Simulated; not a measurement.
Calculated with an electronic-structure code (gas phase, PBE0-D4/def2-TZVP geometries, no zero-point term in ΔE). CCSD(T)/CBS adds triple-zeta CCSD(T) − MP2 to the extrapolated MP2 energy (def2 sets, frozen cores). Functionals use def2-TZVPP. One conformer a species, not always the lowest.

Reaction (redistribution): `OC[SiH](F)S` + `CN[SiH](C)O` → `OC[SiH](O)F` + `CN[SiH](C)S`

`OC[SiH](F)S`:

Cartesian coordinates in Å:
```
O 0.612 0.972 -1.225
C 0.613 0.809 0.191
Si -0.584 -0.553 0.690
F -2.035 -0.015 0.258
S -0.089 -2.329 -0.343
H -0.248 1.309 -1.490
H 1.631 0.532 0.474
H 0.383 1.751 0.707
H -0.638 -0.852 2.140
H 0.355 -1.623 -1.402
```

`CN[SiH](C)O`:

Z-matrix (Å, degrees):
```
C
N 1 1.445
H 1 1.093 2 109.7
H 1 1.097 2 113.0 3 119.7
H 1 1.095 2 111.8 3 -118.3
Si 2 1.710 1 126.0 3 -15.6
H 2 1.006 1 114.6 3 175.3
O 6 1.653 2 112.0 1 65.8
C 6 1.857 2 114.4 1 -51.5
H 6 1.491 2 103.7 1 -173.8
H 8 0.958 6 115.8 2 50.0
H 9 1.093 6 110.8 2 57.8
H 9 1.092 6 110.8 2 177.3
H 9 1.092 6 110.8 2 -62.2
```

`OC[SiH](O)F`:

```xyz
10

O     1.647   -0.159   -0.360
C     0.560   -0.816    0.302
Si   -0.987    0.207    0.029
O    -0.716    1.744    0.498
F    -1.246    0.151   -1.553
H     1.512   -0.242   -1.308
H     0.818   -0.844    1.365
H     0.458   -1.860   -0.023
H    -2.219   -0.254    0.701
H     0.173    2.075    0.348
```

`CN[SiH](C)S`:

```xyz
14

C    -1.333    1.515    0.268
N    -0.900    0.232    0.777
Si    0.556   -0.573    0.379
C     0.941   -0.305   -1.423
S     0.170   -2.622    0.883
H    -1.008    2.362    0.886
H    -2.423    1.554    0.187
H    -0.933    1.669   -0.736
H    -1.338   -0.029    1.646
H     1.764   -0.189    1.173
H     1.803   -0.914   -1.704
H     0.098   -0.594   -2.054
H     1.192    0.739   -1.629
H     1.410   -2.845    1.346
```

Problem. Is it downhill or uphill in electronic energy at CCSD(T)/CBS, and by how much? (Best estimate.)

Solution. The program gave: Downhill: ΔE = -0.03 eV.

Problem. What do these levels give: PBE-D4, PBE0-D4, ωB97X-V, ωB97M-V, PBE, HF/def2-TZVPP, MP2/def2-TZVPP, SCS-MP2/def2-TZVPP, CCSD(T)/def2-TZVPP, HF/def2-QZVPP, MP2/def2-QZVPP, SCS-MP2/def2-QZVPP? (An estimate is asked.)

Solution. Computed: PBE-D4 0.01, PBE0-D4 -0.01, ωB97X-V -0.02, ωB97M-V -0.01, PBE 0.01, HF/def2-TZVPP -0.05, MP2/def2-TZVPP -0.04, SCS-MP2/def2-TZVPP -0.04, CCSD(T)/def2-TZVPP -0.03, HF/def2-QZVPP -0.06, MP2/def2-QZVPP -0.04, SCS-MP2/def2-QZVPP -0.04 eV.

Largest T1 diagnostic among the species: 0.012.

Wall times of runs on species here (10 to 14 atoms): PBE-D4/def2-TZVPP single point (4 runs), 2.3 to 3.5 s each; wB97X-V/def2-TZVPP single point (4 runs), 7 to 11 s each; B97M-V/def2-TZVPP single point (3 runs), 4 to 13 s each; MP2/def2-QZVPP single point (4 runs), 19 to 37 s each; PBE0-D4/def2-TZVP relaxation (4 runs), 36 to 44 s each; CCSD(T)/def2-TZVPP single point (4 runs), 2.3 to 14 min each. They ran on 4 threads of Arm Neoverse V1 or Arm Neoverse V2 (where recorded). Some hosts were shared with other jobs. The program was a development build.
